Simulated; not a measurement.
Reaction (cleavage of the Sn–Si bond): `CC[SiH2][SnH3]` + silanol → `[SiH3][O][SnH3]` + `CC[SiH3]`

Program: an electronic-structure code. Geometries: PBE0-D4/def2-TZVP. ΔE: electronic, gas phase. CCSD(T)/CBS adds triple-zeta CCSD(T) − MP2 to the extrapolated MP2 energy (def2 sets, frozen cores). Functionals use def2-TZVPP. B3LYP here is the variant with VWN-RPA as its local correlation; programs differ in this. def2 core potentials past Kr. For Sn outer-core shells are correlated without core-valence functions, which leaves a few kJ/mol of doubt a bond. Each species was taken in one conformer, which may not be the lowest.

```tsv
level	ΔE (kJ/mol)	difference from CCSD(T)/CBS
r2SCAN-D4	-3.7	3.0
B3LYP-D4	-7.5	-0.8
ωB97M-V	-6.5	0.2
B2PLYP	-12.3	-5.6
r2SCAN	-4.5	2.2
PBE0	5.5	12.2
B3LYP	-10.6	-3.9
HF/def2-TZVPP	-29.6	-22.9
MP2/def2-TZVPP	-7.0	-0.3
CCSD/def2-TZVPP	-9.2	-2.5
CCSD(T)/def2-TZVPP	-7.6	-0.9
HF/def2-QZVPP	-32.6	-25.9
MP2/def2-QZVPP	-7.5	-0.8
HF/CBS(def2)	-33.1	-26.4
MP2/CBS(def2)	-6.1	0.6
CCSD/CBS(def2)	-8.3	-1.6
CCSD(T)/CBS	-6.7	0
```

Largest T1 diagnostic among the species: 0.013.

In def2-TZVPP, CCSD(T) changes the Hartree–Fock value by +22.0 kJ/mol (the triples alone add +1.6 kJ/mol) and MP2 changes it by +22.7 kJ/mol. The D4 term adds +3.1 kJ/mol with B3LYP and +2.0 kJ/mol with PBE0; it sums over pairs of atoms, weighted by their polarisabilities, and B3LYP, whose exchange is more repulsive, gets the larger term.

CCSD(T)/CBS has its own doubt, a few kJ/mol and more with outer-core shells, so smaller differences from it don't rank the levels.

Wall-clock times of runs on species here (6 to 14 atoms): PBE0-D4/def2-TZVPP single point (4 runs), 1 to 2.7 s each on 2 threads, plus one NVIDIA H100 GPU for one of the runs; PBE0-D4/def2-TZVP vibrational analysis (3 runs), 22 s to 1.7 min each on 2 threads. The processor was AMD EPYC 7R13 (where recorded). Some hosts and some GPUs were shared with other jobs. The program was a development build.
